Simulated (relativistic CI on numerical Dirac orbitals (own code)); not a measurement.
Calculated levels, Ts95+

Calculated at this level of theory: Dirac-Coulomb-Breit CI, separate exchange-only KLI orbitals for each configuration, a model potential for QED, unscaled Slater integrals (own radial code, finite nucleus).

Configuration list (outside the closed core [Ne]): 3s2 3p6 3d4, 3s2 3p5 3d5, 3s2 3p4 3d6, 3s 3p6 3d5, 3p6 3d6, 3s2 3p6 3d3 4s, 3s 3p5 3d6, 3s2 3p6 3d3 4p, 3s2 3p6 3d3 4d, 3s2 3p4 3d5 4s, 3s2 3p5 3d4 4s, 3s2 3p6 3d3 4f, 3s2 3p6 3d2 4s2, 3s2 3p4 3d5 4p, 3s2 3p6 3d2 4s 4p, 3s2 3p5 3d4 4p, 3s2 3p6 3d2 4s 4d, 3s2 3p5 3d3 4s2, 3s2 3p6 3d3 5s, 3s2 3p6 3d2 4p2, 3s2 3p6 3d3 5p, 3s2 3p6 3d2 4p 4d, 3s2 3p5 3d3 4s 4p, 3s 3p6 3d4 4s, 3s2 3p6 3d3 5d, 3s2 3p6 3d3 5g, 3s2 3p6 3d3 6s, 3s 3p6 3d3 4s2. Levels of other configurations are missing.

The lowest level is 3s2 3p6 3d4 3P_0, with 62 % of that term; Hund's rules for 3s2 3p6 3d4 give 5D with J = 0, of which the calculation keeps J, while another term leads.

| No. | Configuration | Term | J | E (eV) | % | Landé g | jj configuration (%) |
| --- | --- | --- | --- | --- | --- | --- | --- |
| 1 | 3s2 3p6 3d4 | 3P | 0 | 0.00 | 62 |  | 3d3/2^4 (100) |
| 2 | 3s2 3p6 3d4 | 3P | 1 | 599.98 | 50 | 1.470 | 3d3/2^3 3d5/2 (100) |
| 3 | 3s2 3p6 3d4 | 1G | 4 | 615.68 | 28 | 1.019 | 3d3/2^3 3d5/2 (100) |
| 4 | 3s2 3p6 3d4 | 1D | 2 | 628.08 | 23 | 1.135 | 3d3/2^3 3d5/2 (100) |
| 5 | 3s2 3p6 3d4 | 3F | 3 | 632.93 | 33 | 1.055 | 3d3/2^3 3d5/2 (100) |
| 6 | 3p5 3d5(2D) | 3F° | 4 | 1172.58 | 32 | 1.233 | 3p3/2^3 3d5/2 (100) |
| 7 | 3p5 3d5(2D) | 3P° | 2 | 1183.79 | 23 | 1.192 | 3p3/2^3 3d5/2 (100) |
| 8 | 3p5 3d5(2D) | 3D° | 3 | 1202.18 | 30 | 1.221 | 3p3/2^3 3d5/2 (100) |
| 9 | 3s2 3p6 3d4 | 5D | 2 | 1213.05 | 64 | 1.345 | 3d3/2^2 3d5/2^2 (100) |
| 10 | 3s2 3p6 3d4 | 5D | 0 | 1216.18 | 68 |  | 3d3/2^2 3d5/2^2 (100) |
| 11 | 3s2 3p6 3d4 | 3H | 4 | 1216.63 | 41 | 1.098 | 3d3/2^2 3d5/2^2 (100) |
| 12 | 3s2 3p6 3d4 | 3H | 5 | 1222.84 | 64 | 1.058 | 3d3/2^2 3d5/2^2 (100) |
| 13 | 3s2 3p6 3d4 | 5D | 3 | 1222.98 | 45 | 1.179 | 3d3/2^2 3d5/2^2 (100) |
| 14 | 3s2 3p6 3d4 | 1I | 6 | 1224.45 | 59 | 1.035 | 3d3/2^2 3d5/2^2 (100) |
| 15 | 3s2 3p6 3d4 | 3F | 3 | 1240.27 | 43 | 0.995 | 3d3/2^2 3d5/2^2 (100) |
| 16 | 3s2 3p6 3d4 | 3G | 4 | 1240.60 | 47 | 1.005 | 3d3/2^2 3d5/2^2 (100) |
| 17 | 3s2 3p6 3d4 | 3D | 1 | 1241.08 | 49 | 0.977 | 3d3/2^2 3d5/2^2 (100) |
| 18 | 3s2 3p6 3d4 | 3F | 2 | 1247.07 | 34 | 1.034 | 3d3/2^2 3d5/2^2 (100) |
| 19 | 3p5 3d5(2F) | 3D° | 1 | 1255.02 | 32 | 1.036 | 3p3/2^3 3d5/2 (100) |
| 20 | 3s2 3p6 3d4 | 3F | 2 | 1271.84 | 58 | 0.908 | 3d3/2^2 3d5/2^2 (100) |
| 21 | 3s2 3p6 3d4 | 3F | 4 | 1280.16 | 64 | 1.141 | 3d3/2^2 3d5/2^2 (100) |
| 22 | 3s2 3p6 3d4 | 1D | 2 | 1309.10 | 59 | 1.050 | 3d3/2^2 3d5/2^2 (100) |
| 23 | 3s2 3p6 3d4 | 1S | 0 | 1345.29 | 66 |  | 3d3/2^2 3d5/2^2 (99) |
| 24 | 3p5 3d5(6S) | 7P° | 4 | 1762.06 | 27 | 1.304 | 3p3/2^3 3d3/2^3 3d5/2^2 (99) |
| 25 | 3p5 3d5(2H) | 3H° | 6 | 1774.12 | 42 | 1.135 | 3p3/2^3 3d3/2^3 3d5/2^2 (100) |
| 26 | 3p5 3d5(2F) | 3F° | 3 | 1775.73 | 22 | 1.270 | 3p3/2^3 3d3/2^3 3d5/2^2 (100) |
| 27 | 3p5 3d5(4D) | 5F° | 5 | 1775.75 | 29 | 1.214 | 3p3/2^3 3d3/2^3 3d5/2^2 (100) |
| 28 | 3p5 3d5(2H) | 3I° | 7 | 1777.99 | 49 | 1.113 | 3p3/2^3 3d3/2^3 3d5/2^2 (100) |
| 29 | 3p5 3d5(2F) | 3F° | 2 | 1781.58 | 23 | 1.136 | 3p3/2^3 3d3/2^3 3d5/2^2 (100) |
| 30 | 3p5 3d5(2F) | 3F° | 4 | 1787.24 | 34 | 1.102 | 3p3/2^3 3d3/2^3 3d5/2^2 (100) |

Energies count from the lowest computed level; ° marks odd parity. Percentages are summed over parent terms; the parents shown are those of the largest component, closed shells are left out there. Filled j subshells are mostly left out of the jj labels.

The mean weight of the leading LS term, summed over parents, in these 30 levels is 43 %, and that of the leading jj configuration (from the same eigenvectors) 100 %, so jj coupling describes them better and the LS labels are nominal.

At this charge energies of transitions that change n are usually good to better than 1 %, and those within a shell (Δn = 0) to a few per cent.

LS names give the leading component of a level, which can be under half, so a name can repeat, a term be missing and a line seem to break the LS rules.

Run time: the run behind this took 23 s on one thread (processor not recorded).
